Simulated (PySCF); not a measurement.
Several molecules and their computed UV-vis stick spectra, shuffled. Computed, not measured: TDDFT CAM-B3LYP/def2-SVPD, vertical, gas phase, core orbitals frozen in the response (PySCF). Geometries: PBE0-D3(BJ)/def2-SVP; one conformer of each isolated species. Triplets are in the Tamm–Dancoff approximation. Atoms past krypton carry core potentials; spin–orbit coupling is left out. Ions are computed without counter-ions or solvent.

A. `C=Nc1ccc(C=O)cc1`
B. `[O+]#[C-]->[Pd-]([Cl])([Cl])[Cl]`
C. `Cc1pccc(C=O)c1[SiH3]`
D. `O1[SiH2]O[SiH2]O[SiH]1C(C)=S`
E. `Oc1cccc2cc[nH]c12`

Lowest singlet levels (six at most, fewer where fewer were computed) with oscillator strengths:

1. 2.20 eV (f 0.000); 5.15 eV (f 0.001); 5.50 eV (f 0.117); 6.06 eV (f 0.005); 6.35 eV (f 0.072); 6.41 eV (f 0.100); T1 1.70 eV
2. 4.96 eV (f 0.063); 5.17 eV (f 0.064); 5.36 eV (f 0.000); 6.00 eV (f 0.001); 6.17 eV (f 0.005); 6.25 eV (f 0.001)
3. 2.87 eV (f 0.000); 3.11 eV (f 0.015); 3.31 eV (f 0.000); 3.31 eV (f 0.001); 3.53 eV (f 0.007); 4.09 eV (f 0.008); T1 2.26 eV
4. 3.69 eV (f 0.000); 4.26 eV (f 0.080); 4.47 eV (f 0.035); 4.55 eV (f 0.121); 5.40 eV (f 0.026); 5.43 eV (f 0.009); T1 2.75 eV
5. 3.90 eV (f 0.000); 4.25 eV (f 0.165); 4.86 eV (f 0.008); 5.20 eV (f 0.293); 5.96 eV (f 0.092); 6.07 eV (f 0.137)

Question: Which spectrum belongs to which structure?

Answer: 1 = D, 2 = E, 3 = B, 4 = C, 5 = A.
- A: S1 at 3.90 eV, HOMO-1→LUMO (73%), HOMO-1→LUMO+1 (11%); Löwdin shares by element: HOMO carbon 41% or more, nitrogen 21% (atoms not listed hold the other 38%); LUMO carbon 37% or more, oxygen 13% (atoms not listed hold the other 50%); HOMO -8.31 and LUMO -1.10 eV.
- B: S1 at 2.87 eV, HOMO-2→LUMO (89%), HOMO-10→LUMO (9%); for S1 the Löwdin share of palladium is 28% in HOMO-2 and 50% in LUMO; HOMO -4.88 and LUMO 1.90 eV; point group C2v, 2 of its 6 listed states under f = 0.0005.
- C: S1 at 3.69 eV, HOMO-2→LUMO (75%), HOMO-2→LUMO+3 (12%); Löwdin shares by element: HOMO carbon 44% or more, phosphorus 26% (atoms not listed hold the other 30%); LUMO carbon 25% or more, phosphorus 24%, oxygen 13% (atoms not listed hold the other 38%); HOMO -8.50 and LUMO -1.64 eV.
- D: S1 at 2.20 eV, HOMO→LUMO (98%); S1 has the pattern of n→π* at C=S; HOMO -7.99 and LUMO -1.60 eV; point group Cs, 1 of its 6 listed states under f = 0.0005.
- E: S1 at 4.96 eV, HOMO→LUMO (57%), HOMO-1→LUMO (19%), HOMO→LUMO+3 (15%); Löwdin shares by element: HOMO carbon 54% or more (atoms not listed hold the other 46%); LUMO carbon 56% or more (atoms not listed hold the other 44%); HOMO -6.91 and LUMO 0.83 eV; point group Cs, 1 of its 6 listed states under f = 0.0005.

Timing: 5 timed runs behind this (TDDFT CAM-B3LYP/def2-SVPD; inputs of 6 to 19 atoms) took 24 s to 16 min of wall time each (median 2.9 min), on one thread of Arm Neoverse N1 or Intel Xeon Platinum 8488C (where recorded). Some hosts were shared with other jobs, which can slow a run.
